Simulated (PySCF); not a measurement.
**Telling isomers of C5H10O2Si apart by NMR**

How the numbers were obtained: NMR shieldings at PBE0/pcSseg-1/GIAO, geometry: GFN2-xTB, in PySCF 2.14 (single conformer, in vacuum, non-relativistic Hamiltonian, fast rotation and ring inversion assumed for equivalent nuclei).

Referencing at the same level of theory: $^{1}$H (σref 31.72) and $^{13}$C (σref 186.93) vs TMS. Where no couplings were computed, multiplicities follow the n + 1 count of equivalent neighbours, and m marks all less simple cases (inequivalent or close neighbours, rings, F or P nearby). Shifts are as computed. Against solution values, carbons near 30 ppm lie about +3 ppm off and those near 130 ppm about +5 ppm. Of 1211 compounds with measured shifts, 218 miss one by over three times the rms of a fit or turn the order of signals round; such compounds aren't used in these exercises.

(1) Tabulate the signals of `C=CO[SiH2]CC(C)=O`, `CO[C@]1(C(C)=O)C[SiH2]1` and their relative energies.

(2) What is the quickest way to tell C=CO[SiH2]CC(C)=O from CO[C@]1(C(C)=O)C[SiH2]1?

## Answers

(1) 
```json
{"SMILES": "C=CO[SiH2]CC(C)=O", "carbon types": "1×C 1×CH 2×CH2 1×CH3", "δC": "206.7, 156.4, 95.2, 36.8, 34.3", "δH": "6.69 (m, 1H), 5.10 (t, 2H), 4.46 (m, 1H), 4.40 (m, 1H), 2.68 (t, 2H), 2.12 (s, 3H)", "E rel. (kcal/mol)": "0.0"}
{"SMILES": "CO[C@]1(C(C)=O)C[SiH2]1", "carbon types": "2×C 1×CH2 2×CH3", "δC": "213.4, 79.3, 56.9, 24.4, 13.7", "δH": "3.43 (s, 3H), 3.11 (m, 1H), 2.86 (m, 1H), 2.49 (s, 3H), 2.13 (m, 1H), 1.49 (m, 1H)", "E rel. (kcal/mol)": "41.1"}
```

Energies are electronic energies at PBE0/pcSseg-1 on these geometries, without zero-point or thermal terms, each for the one conformer computed, which needn't be the lowest.

(2) Both give the same number of carbon signals, but DEPT or the intensities differ. The first has an alkene carbon bearing oxygen (CH) at 156.4 ppm, the second a three-membered-ring carbon (C) at 79.3 ppm. Their most deshielded carbons lie at 206.7 and 213.4 ppm. In the proton spectra the most deshielded non-exchanging signals are 6.69 (m, 1H) and 3.43 (s, 3H).

Of two timed runs behind this (PBE0/pcSseg-1 NMR shielding; inputs of 18 atoms), the shorter took 59 s of wall time and the longer 1.7 min, on one thread of Arm Neoverse N1 or Intel Xeon at 2.5 GHz. The hosts were shared, so the times are rough.
